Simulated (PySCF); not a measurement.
GeH4S2. Atoms are numbered in the order given.

```xyz
7

Ge     0.0000     0.0000    -0.6222
S     -1.8589    -0.0529     0.6333
S      1.8589     0.0529     0.6333
H     -0.0853    -1.2740    -1.4828
H      0.0853     1.2740    -1.4828
H     -1.5557     1.0817     1.3059
H      1.5557    -1.0817     1.3059
```
Charge 0, spin multiplicity 1.

Geometry: B3LYP-D3(BJ)/def2-SVP. The values are those of a single conformer.

These are PBE/def2-TZVPD in PySCF values and carry that method's errors.

Mulliken values depend strongly on the basis, most of all with diffuse functions as here. Atomic charges (e):

```
atom  meta-Löwdin    IAO  Mulliken
----  -----------  -----  --------
Ge1          0.41   0.48      0.26
S2          -0.28  -0.29     -0.42
S3          -0.28  -0.29     -0.42
H4          -0.04  -0.06      0.08
H5          -0.04  -0.06      0.08
H6           0.11   0.11      0.21
H7           0.11   0.11      0.21
```
